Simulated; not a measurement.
PBE exchange is replaced step by step with exact exchange (0 % is PBE, 25 % PBE0; no dispersion term), basis def2-SVP. System: NiHg5Te4Cl4, a doped nanocrystal cut from zinc blende HgTe (Ni for one cation, 4 Cl caps). Charge 0, multiplicity 3. Geometry: r2SCAN-D4/def2-SVP, each spin state at its own.

The relaxed singlet has other bonds than the triplet, so its gap is one between isomers.

Geometry of the triplet:

```csv
atom,x (Å),y (Å),z (Å)
Te1,-0.152,-3.343,0.620
Te2,2.721,1.165,0.928
Te3,-2.306,0.768,0.805
Te4,0.070,0.006,-3.589
Ni5,-1.344,-1.377,1.766
Hg6,-0.074,1.935,1.909
Hg7,1.825,-1.418,1.033
Hg8,0.045,-2.091,-1.814
Hg9,1.839,0.719,-1.606
Hg10,-2.140,0.987,-1.944
Cl11,-0.178,-0.798,3.529
Cl12,0.600,3.620,3.457
Cl13,2.865,-2.014,-1.607
Cl14,-3.771,1.841,-3.489
```

In the def2 sets Hg, Te take a core potential; there is no spin–orbit coupling. The restricted singlet is unstable towards broken spin symmetry in Hartree–Fock (as tested in another run); at PBE with 5 % exact exchange/def2-SVP, PBE with 10 % exact exchange/def2-SVP, PBE with 15 % exact exchange/def2-SVP, PBE with 35 % exact exchange/def2-SVP and others this wasn't settled.

HOMO and LUMO are taken over both spins.

```tsv
exact exchange (%)	HOMO (eV)	LUMO (eV)	gap (eV)	⟨S²⟩	singlet − triplet (kJ/mol)
5	-6.30	-5.24	1.06	2.006	-15.4
10	-6.51	-5.07	1.45	2.006	4.6
35	-7.57	-3.73	3.83	2.007	125.1
50	-8.19	-3.02	5.17	2.007	207.4
```

**Question.** Fit a straight line to the column «singlet − triplet (kJ/mol)» against the share of exact exchange and predict its value at 15 %.

**Answer.** With x = exact exchange (%) and y = singlet − triplet (kJ/mol): mean x = 25, mean y = 80.42; Σ(x − x̄)(y − ȳ) = 6675, Σ(x − x̄)² = 1350; slope b = 4.944, intercept a = ȳ − b·x̄ = -43.18. The residuals of the fitted rows reach 4.8. At x = 15 the line gives -43.18 + (4.944 × 15) = 31.0; the run gave 26.1, 4.9 less than the line.

Time and hardware: 10 timed runs behind this (inputs of 14 atoms) took 5.5 to 16 s of wall time each (median 8.3 s), on one NVIDIA H100 GPU, with 2 threads of AMD EPYC 7R13. Launch command: `dft run in.yaml --threads 2 --pin off --events-out ev --progress --plain --max-ram 31744MiB --backend cuda --devices 0, --max-vram 18GiB`. The hosts and some GPUs were shared with other jobs. The program was a development build.
